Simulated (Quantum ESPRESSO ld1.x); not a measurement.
Species: Fr44+. Configuration: [Kr] 4d7. All-electron calculation, non-relativistic Kohn-Sham, LDA (Slater exchange, VWN5 correlation), spin-unpolarised, spherical densities, point nucleus; relativity is left out, which matters for an element this heavy. Program: ld1.x of Quantum ESPRESSO 7.5.

Normalised radial functions P(r) = r R(r), r in bohr:

```
   r/bohr * 3p, o 4s, + 4d (the largest magnitude, 2.69, reaches the edge; | marks zero, & curves that meet)
 0.001051                             &o
 0.001507                             & o
 0.002159                             &  o
 0.003095                             +* o
 0.004436                             +*  o
 0.006359                             + *  o
 0.009114                             +   *o
  0.01306                             +    o*
  0.01872                             |+o       *
  0.02705                          o  | +           *
  0.03878                     o       |   +           *
  0.05558                     o       |       +  *
  0.07967                          * o|           +
   0.1142         *                   |         o +
   0.1637  *                          |  +       o
   0.2346           *     +     o     |
   0.3362         &             *     |
    0.482               o +          *|
   0.6908                          &  *
   0.9901                             &
```

3p: eigenvalue -5474.0 eV, 1 radial node at r = 0.0752 bohr, <r> = 0.171 bohr, 90 % of the charge inside 0.254 bohr. 4s: eigenvalue -2610.4 eV, 3 radial nodes at r = 0.0221, 0.0827, 0.210 bohr, <r> = 0.359 bohr, 90 % of the charge inside 0.507 bohr. 4d: eigenvalue -2296.2 eV, 1 radial node at r = 0.175 bohr, <r> = 0.343 bohr, 90 % of the charge inside 0.499 bohr.

The run behind this took 1.3 s (wall time) on one thread (processor not recorded).
